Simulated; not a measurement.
The numbers below are computed, except where a source is named.
Sm3+, configuration [Xe] 4f5.

Code: a radial shooting solver on a logarithmic mesh with Libxc functionals. Model: Dirac Kohn-Sham, PBE, spin-unpolarised, spherical densities, finite nucleus; open shells are shared between the two j in proportion to 2j + 1; Fermi nuclear charge, rms radius 5.0819 fm.

Energy parts (eV):
total: -283877.85
kinetic: 307775.79
electron-nucleus: -693739.89
Hartree: 108491.62
exchange-correlation: -6405.37

Orbitals (lengths in bohr, moments of r in powers of bohr; <r^-3> diverges for s and p1/2; r(max) is where P^2 peaks):
| orbital | occ. | eigenvalue (eV) | <r^-3> | <1/r> | <r^2> | r(max) |
|---|---|---|---|---|---|---|
| 1s1/2 | 2 | -46657.01 | - | 68.81 | 0.0007049 | 0.01449 |
| 2s1/2 | 2 | -7647.078 | - | 16.35 | 0.01105 | 0.08231 |
| 2p1/2 | 2 | -7250.253 | - | 16.33 | 0.008049 | 0.06237 |
| 2p3/2 | 4 | -6647.462 | 8887 | 14.56 | 0.009292 | 0.06800 |
| 3s1/2 | 2 | -1700.619 | - | 5.944 | 0.07417 | 0.2339 |
| 3p1/2 | 2 | -1529.780 | - | 5.859 | 0.06935 | 0.2209 |
| 3p3/2 | 4 | -1407.736 | 1855 | 5.412 | 0.07655 | 0.2329 |
| 3d3/2 | 4 | -1111.336 | 309.4 | 5.285 | 0.06159 | 0.1858 |
| 3d5/2 | 6 | -1084.836 | 277.2 | 5.173 | 0.06361 | 0.1891 |
| 4s1/2 | 2 | -363.1460 | - | 2.480 | 0.3776 | 0.5395 |
| 4p1/2 | 2 | -297.5715 | - | 2.375 | 0.3991 | 0.5452 |
| 4p3/2 | 4 | -270.6639 | 410.2 | 2.225 | 0.4384 | 0.5707 |
| 4d3/2 | 4 | -162.6601 | 57.73 | 2.007 | 0.5081 | 0.5819 |
| 4d5/2 | 6 | -157.8305 | 51.09 | 1.970 | 0.5237 | 0.5902 |
| 5s1/2 | 2 | -70.9831 | - | 0.9669 | 2.128 | 1.247 |
| 5p1/2 | 2 | -52.7221 | - | 0.8613 | 2.637 | 1.355 |
| 5p3/2 | 4 | -48.7983 | 59.39 | 0.8108 | 2.919 | 1.425 |
| 4f5/2 | 2.14286 | -32.7301 | 6.926 | 1.446 | 1.044 | 0.6025 |
| 4f7/2 | 2.85714 | -32.1281 | 6.703 | 1.432 | 1.069 | 0.6071 |
| 5d3/2 | 0 | -24.6693 | 4.857 | 0.5836 | 5.500 | 1.837 |
| 5d5/2 | 0 | -24.2695 | 4.284 | 0.5740 | 5.664 | 1.866 |
| 6s1/2 | 0 | -21.9287 | - | 0.4030 | 11.28 | 2.971 |

The highest occupied level is 4f7/2 at -32.128 eV. Summed over all electrons, <r^2> = 36.28 bohr^2, which gives a Langevin (diamagnetic) susceptibility term of -28.7 x 10^-6 cm^3/mol.

Run on one thread of a shared host, so times are rough (Arm Neoverse V2): 0.14 s of CPU time, 0.14 s wall, 14 iterations on 2259 mesh points.
